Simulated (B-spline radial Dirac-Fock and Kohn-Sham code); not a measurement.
Calculated with a B-spline atomic structure program, using Dirac-Fock ΔSCF + Breit + QED. No correlation.

**Question.** An atom or ion in its tabulated ground configuration has these computed binding energies (the last is its least bound level). Which is it?

```
level  binding energy (eV)
   1s             191399.7
   2s              46180.4
2p1/2              45204.0
   3s              18113.5
   3p              15948.1
```

**Answer.** Ds⁹³⁺: Z = 110 with 17 electrons, [Ne] 3s2 3p5. The hydrogen-like estimate √(E/Ry) = 118.6 for the K level lies 8.6 above Z (screening lowers it, relativity raises it); the outermost level, at 15948.1 eV, fixes the charge.

**Question.** Identify the element and charge state from the binding energies below (tabulated ground configuration; the least bound level is included).

```csv
level,binding energy (eV)
K,7089.6
L1,1538.8
"L2,3",1489.9
```

**Answer.** Cr¹⁹⁺: Z = 24 with 5 electrons, [He] 2s2 2p1. The hydrogen-like estimate √(E/Ry) = 22.8 for the K level lies 1.2 below Z; the outermost level, at 1489.9 eV, fixes the charge.

**Question.** Identify the element and charge state from the binding energies below (tabulated ground configuration; the least bound level is included).

```csv
level,binding energy (eV)
K,74073.3
L1,16464.3
L2,15946.3
M1,6522.8
"M2,3",6095.3
```

**Answer.** W⁵⁸⁺: Z = 74 with 16 electrons, [Ne] 3s2 3p4. The hydrogen-like estimate √(E/Ry) = 73.8 for the K level lies 0.2 below Z (screening lowers it, relativity raises it); the outermost level, at 6095.3 eV, fixes the charge.

**Question.** Identify the element and charge state from the binding energies below (tabulated ground configuration; the least bound level is included).

```csv
level,binding energy (eV)
K,90074.6
L3,15110.4
M1,5866.5
M3,5071.2
N2,2515.8
N3,2358.6
"N4,5",2144.4
```

**Answer.** Pb⁴³⁺: Z = 82 with 39 electrons, [Kr] 4d3. The hydrogen-like estimate √(E/Ry) = 81.4 for the K level lies 0.6 below Z (screening lowers it, relativity raises it); the outermost level, at 2144.4 eV, fixes the charge.
